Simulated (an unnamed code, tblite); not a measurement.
Removing and adding an electron: C10H11BOs (relaxed from a model of OsCp(C5H4BH2), whose bonding it doesn't keep). The state is a singlet with charge 0. Geometry: r2SCAN-D4/def2-SVP. The unnamed code, gas phase; energy differences of separate SCF runs; the oxidised species was run as a doublet alone; the reduced species was run as a doublet alone.

Cartesian coordinates in Å:
```
Os -0.064 -0.027 0.191
C -0.401 1.538 1.732
C -1.267 1.792 0.616
C -0.445 2.019 -0.535
C 0.936 1.914 -0.123
C 0.957 1.623 1.279
H -0.722 1.312 2.749
H -2.357 1.806 0.640
H -0.797 2.250 -1.540
H 1.806 2.051 -0.763
H 1.848 1.486 1.893
C 0.263 -1.619 -1.235
B 0.682 -0.571 -2.269
C -1.117 -1.683 -0.771
C -1.121 -1.933 0.637
C 0.244 -2.046 1.075
C 1.091 -1.866 -0.062
H 1.854 -0.289 -2.398
H -0.141 -0.119 -3.036
H -1.996 -1.526 -1.397
H -2.001 -2.013 1.277
H 0.567 -2.226 2.100
H 2.181 -1.873 -0.057
```

In the def2 sets Os takes a core potential; there is no spin–orbit coupling. The xTB rows come from tblite. B3LYP takes the VWN-RPA correlation. HSE06 is defined as in plane-wave codes, on full-range PBE exchange. Single mean-field runs in def2-TZVP are fitted with def2-universal-jkfit. HOMO above LUMO, or a gap near zero within one spin, warns that the state may not be the lowest or that an electron is smeared out.

| level | −HOMO (eV) | vertical IE (eV) | −LUMO (eV) | vertical EA (eV) | HOMO–LUMO gap (eV) | IE − EA (eV) | remarks |
| --- | --- | --- | --- | --- | --- | --- | --- |
| GFN1-xTB | 10.12 | 12.94 | 7.21 | 4.68 | 2.91 | 8.26 | – |
| GFN2-xTB | 8.45 | 11.44 | 6.62 | 3.97 | 1.83 | 7.47 | – |
| PBE-D4/def2-TZVP | 5.11 | 7.77 | 1.07 | -0.98 | 4.03 | 8.75 | HOMO above zero (-1 doublet), gap within one spin near zero (+1 doublet) |
| r2SCAN-D4/def2-TZVP | 5.28 | 7.60 | 0.81 | -1.11 | 4.47 | 8.71 | HOMO above zero (-1 doublet) |
| B97M-V/def2-TZVP | 5.27 | 7.53 | 0.86 | -1.15 | 4.42 | 8.68 | HOMO above zero (-1 doublet) |
| B3LYP-D4/def2-TZVP | 6.01 | 7.68 | 0.34 | -1.12 | 5.67 | 8.80 | HOMO above zero (-1 doublet) |
| PBE0-D4/def2-TZVP | 6.26 | 7.62 | 0.14 | -1.19 | 6.11 | 8.82 | HOMO above zero (-1 doublet) |
| HSE06-D4/def2-TZVP | 5.86 | 7.62 | 0.52 | -1.19 | 5.34 | 8.81 | HOMO above zero (-1 doublet) |

   A HOMO above zero means that the electron is unbound at that level or that self-interaction error raises the level; the energy of removing that electron tells which. Raw xTB energy differences between charge states are shifted by several eV; the methods need an empirical correction for them. Sets without diffuse functions give affinities that are too small. A negative affinity means that the extra electron isn't bound; its size then hangs on the basis.

Timing: 24 timed runs behind this (inputs of 23 atoms), on 1 to 2 threads of AMD EPYC 7R13, plus one NVIDIA H100 GPU for 18 of the runs. Among them: r2SCAN-D4/def2-TZVP single point in the unnamed code (3 runs), 6 to 14 s each on one NVIDIA H100 GPU, with 2 threads; PBE-D4/def2-TZVP single point in the unnamed code (3 runs), 6 to 11 s each on one NVIDIA H100 GPU, with 2 threads; B97M-V/def2-TZVP single point in the unnamed code (3 runs), 6.5 to 36 s each on one NVIDIA H100 GPU, with 2 threads. This isn't a like-for-like benchmark. The hosts and some GPUs were shared, and the unnamed code was a development build.
